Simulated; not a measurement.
Results of a calculation; reference values are marked as such.
All-electron atom: Md LXXXI in [Ar] 3d3.

Level of theory: Dirac Kohn-Sham, PBEsol, spin-unpolarised, spherical densities, finite nucleus; open shells are shared between the two j in proportion to 2j + 1; Fermi nuclear charge, rms radius 5.89 fm (estimated from 0.836 A^(1/3) + 0.57 fm) (a radial shooting solver on a logarithmic mesh with Libxc functionals).

Energy parts (Ry):
| part | energy |
|---|---|
| total | -55959.9090 |
| kinetic | 76291.9760 |
| electron-nucleus | -137238.4504 |
| Hartree | 5584.9479 |
| exchange-correlation | -598.3825 |

Orbitals (lengths in bohr, moments of r in powers of bohr):
orbital,occ.,eigenvalue (Ry),<1/r>,small-component weight
1s1/2,2,-11225.48,146.4,1.59e-01
2s1/2,2,-2576.697,38.11,3.86e-02
2p1/2,2,-2517.188,38.16,3.88e-02
2p3/2,4,-2059.436,25.59,3.15e-02
3s1/2,2,-989.3096,14.39,1.46e-02
3p1/2,2,-965.2129,14.32,1.46e-02
3p3/2,4,-845.0712,10.90,1.26e-02
3d3/2,1.2,-812.5756,10.75,1.23e-02
3d5/2,1.8,-788.3933,10.13,1.19e-02
4s1/2,0,-511.4035,7.195,7.30e-03
4p1/2,0,-500.8526,7.149,7.25e-03
4p3/2,0,-454.9169,5.851,6.53e-03
4d3/2,0,-441.0566,5.762,6.36e-03
4d5/2,0,-431.4543,5.518,6.20e-03

The highest occupied level is 3d5/2 at -10726.6 eV. The electron density at the nucleus is 1.314e+07 e/bohr^3. For comparison, the ionisation energy in NIST's Atomic Spectra Database is 11130 eV (theoretical). In exact Kohn-Sham theory the highest level is minus the ionisation energy, but local and semilocal functionals leave it too shallow, through self-interaction and a potential that decays too fast; potentials with the right tail come closer.

Beside tabulated values, note that spin-unpolarised runs miss the spin-polarisation part of the exchange energy of open shells.

Run time: the run behind this took 0.11 s of wall time on one thread (processor not recorded).
